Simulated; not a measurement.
Single points on Au(CO)(vinyl) (C3H3AuO).

```yaml
crystal:
  periodic: [false, false, false]
  atoms:
    - {symbol: Au, position_ang: [-0.104131, -0.384116, 1.078640]}
    - {symbol: C, position_ang: [-0.119145, -0.373557, 3.069481]}
    - {symbol: O, position_ang: [-0.126534, -0.359667, 4.203034]}
    - {symbol: C, position_ang: [-0.090986, -0.398782, -0.954267]}
    - {symbol: C, position_ang: [0.177470, 0.652835, -1.746427]}
    - {symbol: H, position_ang: [-0.323063, -1.349205, -1.456143]}
    - {symbol: H, position_ang: [0.420884, 1.645792, -1.353165]}
    - {symbol: H, position_ang: [0.165485, 0.566702, -2.841152]}
basis:
  gaussian: {orbitals: def2-TZVPD, initial_orbitals: start.molden}
hamiltonian: {xc: r2scan, dispersion: d4}
scf: {omitted_lower_state_checks: [starts]}
output: {orbitals: {seedname: orbitals}}
```

The file start.molden holds the orbitals of an earlier run on this structure, at another level or in another basis.

```sh
$ dft run in.yaml --threads 4 --pin off --events-out ev --progress --plain --max-ram 3916MiB
```

Shortened log:

```
Functional definition: r2SCAN
1227 factors; their error is unknown
mean field evaluation 1: about -8900.9821 eV, gradient 6.4e0 eV
mean field evaluation 2: about -8901.0712 eV, gradient 1.1e-1 eV
mean field evaluation 4: about -8901.0449 eV, gradient 3.6e-4 eV
mean field -8901.04485902 eV, -327.1073652241 hartree, gradient 1.2e-5 eV, S^2 0.000000; 0 other end points of the search recorded, 0 dependent functions left out
reference -8901.04487595 eV, -327.1073658463 hartree; 24, 24 occupied and 197, 197 virtual orbitals, 1227 factors
Total energy: -8901.08376835 eV, -327.1087951156 hartree
Checks for a lower state left out: starts
```

Hardware: 4 threads of Arm Neoverse V1 on a shared host. Wall time 4.2 s.

Geometry: B3LYP-D4/def2-SVP.

In the def2 sets Au takes a core potential; there is no spin–orbit coupling.
